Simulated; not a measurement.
Problem. The mean radii <r> (bohr) of the occupied orbitals of an atom or ion are listed with their occupations. Calculated with a radial shooting solver on a logarithmic mesh with Libxc functionals: non-relativistic Kohn-Sham, PBE, spin-unpolarised, spherical densities, point nucleus.

orbital  occ.      <r>
1s          2  0.01759
2s          2  0.07383
2p          6  0.06231
3s          2   0.1849
3p          6   0.1757
3d         10   0.1527
4s          2   0.4002
4p          6   0.4013
4d         10   0.4017
4f         14   0.3992
5s          2   0.8591
5p          6   0.9079
5d         10    1.056
6s          2    1.974
6p          3    2.222

Name the element and its charge.

Solution. Z = 86, radon, charge +3: Rn3+ in [Hg] 6p3. The 1s radius gives Z: for a bare nucleus <r> = 1.5/Z, 0.01744 bohr for Z = 86, and screening makes it slightly larger (0.01759 here). The occupations add up to 83, and the charge is Z minus that.

Cost: the run behind this took 0.19 s on one thread (processor not recorded).
